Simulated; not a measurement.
Consider the redistribution: `C=C[O][Ti]([Cl])([Cl])[Cl]` + `O[Si](O)(O)F` → `[F][Ti]([Cl])([Cl])[Cl]` + `C=CO[Si](O)(O)O`.

Calculated with an electronic-structure code (gas phase, PBE0-D4/def2-TZVP geometries, no zero-point term in ΔE). CCSD(T)/CBS adds triple-zeta CCSD(T) − MP2 to the extrapolated MP2 energy (def2 sets, frozen cores). DFT in def2-TZVPP. B3LYP here is the variant with VWN-RPA as its local correlation; programs differ in this. For Ti outer-core shells are correlated without core-valence functions, which leaves a few kJ/mol of doubt a bond. Scalar relativity is left out up to krypton. One conformer a species, not always the lowest.

`C=C[O][Ti]([Cl])([Cl])[Cl]`:

Cartesian coordinates in Å:
```
C -0.289 0.684 1.979
C 0.604 0.564 1.009
O 0.319 0.021 -0.185
Ti -0.107 -0.694 -1.713
Cl -0.822 -2.722 -1.347
Cl -1.689 0.505 -2.616
Cl 1.656 -0.727 -3.000
H 0.003 1.132 2.919
H -1.310 0.345 1.855
H 1.636 0.893 1.098
```

`O[Si](O)(O)F`:

```xyz
8

O    -1.030    1.207   -0.093
Si    0.078    0.036    0.049
O    -0.541   -1.212    0.873
O     0.552   -0.455   -1.419
F     1.340    0.606    0.840
H    -0.785    2.017   -0.542
H    -0.837   -1.065    1.772
H     1.224   -1.135   -1.479
```

`[F][Ti]([Cl])([Cl])[Cl]`:

Cartesian coordinates in Å:
```
F -1.492 0.517 0.894
Ti -0.069 0.024 0.041
Cl 0.769 1.728 -1.000
Cl 1.380 -0.750 1.453
Cl -0.589 -1.519 -1.387
```

`C=CO[Si](O)(O)O`:

Cartesian coordinates in Å:
```
C -0.270 0.132 -2.132
C 0.625 0.793 -1.413
O 0.860 0.653 -0.085
Si -0.005 -0.154 1.049
O -0.191 -1.747 0.773
O 0.843 0.002 2.430
O -1.486 0.512 1.064
H -0.931 -0.612 -1.704
H -0.349 0.340 -3.191
H 1.285 1.532 -1.856
H 0.553 -2.317 0.976
H 1.252 0.851 2.602
H -2.187 0.014 1.486
```

```tsv
level	ΔE (kJ/mol)	difference from CCSD(T)/CBS
PBE-D4	24.4	-13.0
r2SCAN-D4	25.6	-11.8
PBE0-D4	26.5	-10.9
B3LYP-D4	28.7	-8.7
ωB97X-V	19.9	-17.5
ωB97M-V	20.7	-16.7
B2PLYP	36.9	-0.5
PBE	26.2	-11.2
B3LYP	31.8	-5.6
HF/def2-TZVPP	33.0	-4.4
SCS-MP2/def2-TZVPP	39.0	1.6
CCSD(T)/def2-TZVPP	35.8	-1.6
HF/def2-QZVPP	32.1	-5.3
MP2/def2-QZVPP	43.1	5.7
MP2/CBS(def2)	44.1	6.7
CCSD/CBS(def2)	34.3	-3.1
CCSD(T)/CBS	37.4	0
```

Largest T1 diagnostic among the species: 0.024, so the coupled-cluster value is less sure than usual.

The D4 term adds −3.1 kJ/mol with B3LYP and −1.4 kJ/mol with PBE0; it sums over pairs of atoms, weighted by their polarisabilities, and B3LYP, whose exchange is more repulsive, gets the larger term.

CCSD(T)/CBS has its own doubt, a few kJ/mol and more with outer-core shells, so smaller differences from it don't rank the levels.

Wall-clock times of runs on species here (5 to 13 atoms): PBE-D4/def2-TZVPP single point (4 runs), 1.9 to 3.5 s each on 2 to 4 threads, plus one NVIDIA H100 GPU for 2 of the runs; B3LYP-D4/def2-TZVPP single point (4 runs), 3.6 to 4.1 s each on 2 to 4 threads, plus one NVIDIA H100 GPU for 2 of the runs; B97M-V/def2-TZVPP single point (2 runs), 5.5 to 6.5 s each on 2 to 4 threads; MP2/def2-QZVPP single point (4 runs), 5.5 to 18 s each on 2 to 4 threads, plus one NVIDIA H100 GPU for 2 of the runs; PBE0-D4/def2-TZVP relaxation (4 runs), 11 to 61 s each on 2 to 4 threads, plus one NVIDIA H100 GPU for 2 of the runs; PBE0-D4/def2-TZVP vibrational analysis (2 runs), 64 s to 1.8 min each on 2 to 4 threads. They ran on AMD EPYC 7R13 or Intel Xeon at 2.6 GHz (where recorded). Some hosts and some GPUs were shared, and the program was a development build.
